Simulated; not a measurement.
Steps of a relaxation of C$_{8}$H$_{18}$F$_{2}$Ge (`C[C](C)(C)[Ge]([F])([F])[C](C)(C)C`) with RKS PBE0-D4/def2-TZVP.

```sh
$ dft run in.yaml --threads 11 --pin off --events-out ev --progress --plain --max-ram 174080MiB --backend cuda --devices 0, --max-vram 75GiB
```

```yaml
crystal:
  periodic: [false, false, false]
  atoms:
    - {symbol: C, position_ang: [-1.138166, -0.599097, -1.927078]}
    - {symbol: C, position_ang: [-1.171045, 0.710063, -1.122665]}
    - {symbol: C, position_ang: [-1.147771, 1.927706, -2.061315]}
    - {symbol: C, position_ang: [-2.396877, 0.761441, -0.195755]}
    - {symbol: Ge, position_ang: [0.467821, 0.819115, -0.000424]}
    - {symbol: F, position_ang: [0.232616, 2.219493, 1.059426]}
    - {symbol: F, position_ang: [1.790782, 1.320999, -1.066606]}
    - {symbol: C, position_ang: [1.201348, -0.647984, 1.124848]}
    - {symbol: C, position_ang: [2.239483, -0.009851, 2.062051]}
    - {symbol: C, position_ang: [0.055729, -1.284202, 1.929217]}
    - {symbol: C, position_ang: [1.869362, -1.677467, 0.198904]}
    - {symbol: H, position_ang: [-2.022849, -0.651750, -2.599770]}
    - {symbol: H, position_ang: [-0.233366, -0.671782, -2.564886]}
    - {symbol: H, position_ang: [-1.170745, -1.495207, -1.273328]}
    - {symbol: H, position_ang: [-2.047966, 1.916581, -2.714964]}
    - {symbol: H, position_ang: [-1.155377, 2.879286, -1.491488]}
    - {symbol: H, position_ang: [-0.249385, 1.928199, -2.709869]}
    - {symbol: H, position_ang: [-2.439700, -0.105357, 0.495760]}
    - {symbol: H, position_ang: [-3.329599, 0.746940, -0.802651]}
    - {symbol: H, position_ang: [-2.404276, 1.685217, 0.416823]}
    - {symbol: H, position_ang: [2.682252, -0.789983, 2.719837]}
    - {symbol: H, position_ang: [3.065830, 0.461567, 1.492126]}
    - {symbol: H, position_ang: [1.785726, 0.768841, 2.706316]}
    - {symbol: H, position_ang: [-0.463597, -0.542851, 2.570719]}
    - {symbol: H, position_ang: [0.458791, -2.076296, 2.598953]}
    - {symbol: H, position_ang: [-0.701921, -1.764055, 1.275492]}
    - {symbol: H, position_ang: [2.665695, -1.214346, -0.417100]}
    - {symbol: H, position_ang: [2.334169, -2.485414, 0.806429]}
    - {symbol: H, position_ang: [1.143334, -2.158106, -0.488700]}
basis:
  gaussian: {orbitals: def2-TZVP}
hamiltonian: {xc: pbe0, dispersion: d4}
relax: {f_tol: 0.005, max_steps: 150}
```

Positions (Å) and forces (eV/Å) along the path, 5 of 10 steps:

```xyz
29
step=1 energy=-70528.3418 eV
C    -1.138   -0.599   -1.927   -0.053   -0.165   -0.156
C    -1.171    0.710   -1.123    0.093    0.001    0.053
C    -1.148    1.928   -2.061   -0.032    0.166   -0.113
C    -2.397    0.761   -0.196   -0.193    0.013    0.088
Ge    0.468    0.819    0.000    0.198    0.391   -0.004
F     0.233    2.219    1.059    0.102   -0.497   -0.399
F     1.791    1.321   -1.067   -0.469   -0.167    0.406
C     1.201   -0.648    1.125   -0.039    0.085   -0.055
C     2.239   -0.010    2.062    0.148    0.061    0.130
C     0.056   -1.284    1.929   -0.099   -0.129    0.153
C     1.869   -1.677    0.199    0.090   -0.174   -0.090
H    -2.023   -0.652   -2.600    0.407    0.042    0.321
H    -0.233   -0.672   -2.565   -0.425    0.051    0.300
H    -1.171   -1.495   -1.273    0.011    0.437   -0.290
H    -2.048    1.917   -2.715    0.412   -0.015    0.310
H    -1.155    2.879   -1.491   -0.005   -0.464   -0.270
H    -0.249    1.928   -2.710   -0.440   -0.014    0.304
H    -2.440   -0.105    0.496    0.034    0.400   -0.349
H    -3.330    0.747   -0.803    0.456    0.010    0.270
H    -2.404    1.685    0.417    0.004   -0.437   -0.308
H     2.682   -0.790    2.720   -0.214    0.345   -0.310
H     3.066    0.462    1.492   -0.396   -0.238    0.264
H     1.786    0.769    2.706    0.209   -0.385   -0.294
H    -0.464   -0.543    2.571    0.260   -0.337   -0.307
H     0.459   -2.076    2.599   -0.168    0.379   -0.324
H    -0.702   -1.764    1.275    0.376    0.235    0.289
H     2.666   -1.214   -0.417   -0.372   -0.214    0.307
H     2.334   -2.485    0.806   -0.222    0.390   -0.267
H     1.143   -2.158   -0.489    0.328    0.229    0.338
29
step=5 energy=-70528.4654 eV
C    -1.105   -0.572   -1.956    0.002    0.000   -0.006
C    -1.146    0.703   -1.120    0.006   -0.004    0.004
C    -1.156    1.930   -2.028    0.005    0.000    0.000
C    -2.376    0.711   -0.217   -0.004    0.001    0.000
Ge    0.466    0.817    0.000    0.002    0.003    0.000
F     0.228    2.204    1.034    0.003    0.000    0.001
F     1.782    1.313   -1.036   -0.002    0.002   -0.001
C     1.184   -0.629    1.122   -0.007    0.003   -0.004
C     2.247   -0.015    2.029   -0.003    0.005    0.000
C     0.064   -1.240    1.957   -0.001    0.002    0.006
C     1.815   -1.686    0.219    0.003   -0.003    0.000
H    -1.983   -0.610   -2.612    0.000    0.002   -0.003
H    -0.217   -0.617   -2.592   -0.001    0.001    0.000
H    -1.126   -1.472   -1.335    0.000    0.000    0.001
H    -2.049    1.906   -2.663   -0.002    0.002   -0.001
H    -1.181    2.858   -1.451   -0.002    0.001   -0.002
H    -0.279    1.961   -2.677   -0.005    0.002   -0.003
H    -2.415   -0.163    0.438    0.000   -0.004    0.000
H    -3.282    0.698   -0.834   -0.002    0.000   -0.001
H    -2.412    1.606    0.409    0.000   -0.001   -0.001
H     2.678   -0.797    2.665    0.002   -0.001    0.001
H     3.059    0.433    1.452    0.002   -0.001    0.002
H     1.828    0.757    2.678    0.005   -0.003    0.003
H    -0.425   -0.497    2.593    0.002    0.000    0.000
H     0.476   -2.015    2.614    0.001    0.001    0.003
H    -0.701   -1.714    1.337    0.000   -0.001   -0.001
H     2.604   -1.264   -0.407   -0.001   -0.001    0.002
H     2.262   -2.473    0.837    0.001   -0.002    0.001
H     1.081   -2.163   -0.436   -0.003   -0.002    0.000
29
step=6 energy=-70528.4658 eV
C    -1.098   -0.565   -1.969    0.003   -0.001   -0.003
C    -1.146    0.703   -1.123    0.005   -0.002    0.001
C    -1.159    1.937   -2.022    0.008    0.002    0.007
C    -2.378    0.699   -0.223   -0.004    0.002    0.000
Ge    0.464    0.815    0.000    0.003    0.005    0.000
F     0.226    2.201    1.036    0.000    0.001   -0.003
F     1.779    1.311   -1.037    0.001    0.001    0.002
C     1.184   -0.629    1.125   -0.004    0.004   -0.001
C     2.254   -0.015    2.023   -0.003    0.008   -0.007
C     0.066   -1.230    1.971   -0.002    0.002    0.003
C     1.804   -1.695    0.225    0.004   -0.002    0.000
H    -1.973   -0.599   -2.629   -0.002    0.001   -0.003
H    -0.208   -0.603   -2.602    0.001    0.000    0.000
H    -1.121   -1.470   -1.356    0.001   -0.002    0.001
H    -2.051    1.913   -2.658   -0.008    0.000   -0.003
H    -1.189    2.860   -1.438   -0.001    0.000   -0.001
H    -0.281    1.976   -2.670   -0.002    0.000    0.000
H    -2.415   -0.180    0.426    0.000   -0.004    0.002
H    -3.282    0.685   -0.843   -0.004    0.000   -0.002
H    -2.421    1.589    0.408    0.003   -0.001    0.000
H     2.686   -0.795    2.660    0.003   -0.007    0.003
H     3.065    0.427    1.438    0.001    0.000    0.001
H     1.843    0.762    2.670    0.001   -0.002    0.000
H    -0.417   -0.481    2.603    0.000    0.001    0.000
H     0.481   -2.001    2.632    0.002   -0.002    0.003
H    -0.702   -1.709    1.358   -0.002    0.000   -0.001
H     2.594   -1.280   -0.406   -0.003    0.002    0.000
H     2.250   -2.480    0.846    0.002   -0.004    0.002
H     1.066   -2.171   -0.424   -0.004   -0.002   -0.002
29
step=7 energy=-70528.4662 eV
C    -1.079   -0.552   -1.997   -0.001    0.005    0.003
C    -1.144    0.701   -1.129    0.000   -0.001   -0.005
C    -1.167    1.950   -2.007    0.007    0.000    0.011
C    -2.381    0.668   -0.235    0.003    0.001    0.002
Ge    0.462    0.811    0.001    0.001    0.001    0.000
F     0.221    2.197    1.037   -0.001    0.002   -0.004
F     1.778    1.307   -1.035    0.002    0.001    0.003
C     1.181   -0.629    1.130    0.000   -0.001    0.006
C     2.270   -0.015    2.007   -0.004    0.006   -0.011
C     0.068   -1.207    1.999    0.004    0.000   -0.002
C     1.779   -1.712    0.237    0.000    0.003   -0.002
H    -1.947   -0.580   -2.666   -0.001    0.000    0.001
H    -0.182   -0.572   -2.622   -0.003    0.000    0.006
H    -1.101   -1.468   -1.399    0.004    0.005   -0.004
H    -2.057    1.929   -2.646   -0.006   -0.001   -0.003
H    -1.208    2.863   -1.408    0.002   -0.008   -0.004
H    -0.288    2.009   -2.653   -0.004   -0.001    0.006
H    -2.411   -0.222    0.399    0.001    0.004   -0.003
H    -3.282    0.656   -0.860   -0.002    0.001   -0.002
H    -2.436    1.548    0.411    0.004   -0.008   -0.004
H     2.703   -0.793    2.646    0.002   -0.006    0.003
H     3.077    0.413    1.407   -0.008   -0.003    0.004
H     1.876    0.772    2.653    0.001   -0.004   -0.006
H    -0.403   -0.444    2.624    0.002   -0.003   -0.006
H     0.484   -1.969    2.669    0.000   -0.001   -0.002
H    -0.710   -1.691    1.402    0.003    0.007    0.004
H     2.565   -1.314   -0.409   -0.009    0.000    0.004
H     2.225   -2.495    0.861    0.002   -0.001    0.002
H     1.027   -2.189   -0.397    0.003    0.003    0.003
29
step=10 energy=-70528.4665 eV
C    -1.058   -0.538   -2.025    0.001    0.000    0.001
C    -1.141    0.698   -1.136   -0.003   -0.003   -0.001
C    -1.174    1.962   -1.991    0.002    0.001    0.001
C    -2.380    0.635   -0.247    0.001    0.001    0.002
Ge    0.460    0.808    0.001    0.001    0.003    0.000
F     0.215    2.197    1.032    0.000    0.000    0.001
F     1.781    1.302   -1.031    0.001    0.000   -0.001
C     1.177   -0.628    1.137    0.000   -0.004    0.002
C     2.284   -0.016    1.991    0.000    0.002   -0.001
C     0.069   -1.182    2.028   -0.001    0.002   -0.001
C     1.750   -1.728    0.249    0.000    0.001   -0.002
H    -1.923   -0.565   -2.698    0.000    0.000    0.000
H    -0.158   -0.536   -2.646   -0.002    0.000    0.001
H    -1.070   -1.465   -1.444    0.000    0.001   -0.001
H    -2.063    1.942   -2.633    0.001    0.000    0.001
H    -1.226    2.864   -1.376    0.000   -0.001   -0.001
H    -0.295    2.041   -2.633   -0.001    0.000    0.001
H    -2.406   -0.270    0.365    0.000    0.001   -0.001
H    -3.279    0.631   -0.875    0.000    0.000    0.001
H    -2.444    1.499    0.419    0.000   -0.002   -0.002
H     2.718   -0.791    2.633   -0.001    0.001   -0.001
H     3.087    0.396    1.375   -0.001   -0.001    0.001
H     1.907    0.783    2.633    0.001   -0.001   -0.001
H    -0.384   -0.405    2.649    0.001   -0.001   -0.001
H     0.485   -1.941    2.701    0.000    0.000    0.000
H    -0.723   -1.662    1.448    0.001    0.000    0.001
H     2.526   -1.345   -0.418   -0.001   -0.001    0.002
H     2.202   -2.505    0.876    0.000    0.000   -0.001
H     0.983   -2.209   -0.363    0.001    0.001    0.001
```

Run time 19 s (11 threads of an AMD EPYC 7R13 on a shared host and a whole NVIDIA H100 80 GB); peak host memory 1.3 GiB.
